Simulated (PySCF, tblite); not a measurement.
Isomers of C4H12BP. Level: GFN2-xTB in tblite, geometry and Hessian alike; calculated harmonic values, unscaled, isolated species. This tight-binding method is rough: wavenumbers can miss measured ones by several per cent, in bad cases by 10 to 20. Modes of hydrogen on boron and phosphorus can be 10 to 20 % off. One conformer each.

Electronic energies: PBE0-D3(BJ)/def2-SVP at its own geometries (PySCF, gas phase).

```json
{"SMILES": "CCCB(C)P", "electronic energy, lowest = 0 (kJ/mol)": "20.8"}
{"SMILES": "CC(C)(C)BP", "electronic energy, lowest = 0 (kJ/mol)": "73.4"}
{"SMILES": "CB(C)P(C)C", "electronic energy, lowest = 0 (kJ/mol)": "0.0"}
{"SMILES": "CB(P)C(C)C", "electronic energy, lowest = 0 (kJ/mol)": "25.7"}
```

Problem. How do GFN2-xTB zero-point energies change the relative energies?

Solution. 
```json
{"SMILES": "CB(C)P(C)C", "ZPE (kJ/mol)": "396.5", "of it from modes above 1550 cm⁻¹": "215.9", "electronic (kJ/mol)": "0.0", "with ZPE, lowest = 0 (kJ/mol)": "0.0", "lowest mode (cm⁻¹)": "30", "rings": "0"}
{"SMILES": "CCCB(C)P", "ZPE (kJ/mol)": "394.6", "of it from modes above 1550 cm⁻¹": "207.1", "electronic (kJ/mol)": "20.8", "with ZPE, lowest = 0 (kJ/mol)": "18.9", "lowest mode (cm⁻¹)": "32", "rings": "0"}
{"SMILES": "CB(P)C(C)C", "ZPE (kJ/mol)": "394.6", "of it from modes above 1550 cm⁻¹": "207.8", "electronic (kJ/mol)": "25.7", "with ZPE, lowest = 0 (kJ/mol)": "23.9", "lowest mode (cm⁻¹)": "28", "rings": "0"}
{"SMILES": "CC(C)(C)BP", "ZPE (kJ/mol)": "394.0", "of it from modes above 1550 cm⁻¹": "206.6", "electronic (kJ/mol)": "73.4", "with ZPE, lowest = 0 (kJ/mol)": "70.9", "lowest mode (cm⁻¹)": "45", "rings": "0"}
```

The zero-point energies span 2.5 kJ/mol, from `CC(C)(C)BP` to `CB(C)P(C)C`. The order is unchanged.

Problem. And how do the electronic energies of GFN2-xTB itself compare?

Solution. `CB(C)P(C)C` 22.1; `CCCB(C)P` 9.4; `CB(P)C(C)C` 13.6; `CC(C)(C)BP` 0.0 kJ/mol, lowest = 0. Against the energies above, taken from the same isomer `CB(C)P(C)C`, the largest difference is 95.5 kJ/mol. The two levels were optimised apart and needn't hold the same conformer.

Problem. What do entropy and thermal enthalpy add at 298.15 K and 1 bar (rigid rotor, harmonic oscillator, one conformer each)?

Solution. 
```csv
SMILES,point group,symmetry number,S (J/(mol K)),H − H(0) (kJ/mol),ZPE + H − H(0) − TS (kJ/mol)
CCCB(C)P,C1,1,406.5,28.13,301.5
CB(P)C(C)C,C1,1,404.4,28.24,302.3
CC(C)(C)BP,C1,1,382.9,26.63,306.5
```

Not tabulated: `CB(C)P(C)C` (point group not settled).

Wall time of the runs with 18 atoms in the input: PBE0-D3(BJ)/def2-SVP geometry optimisation in PySCF (4 runs), 66 s to 2.8 min each. They ran on one thread of various Arm Neoverse processors. The hosts were shared with other jobs.
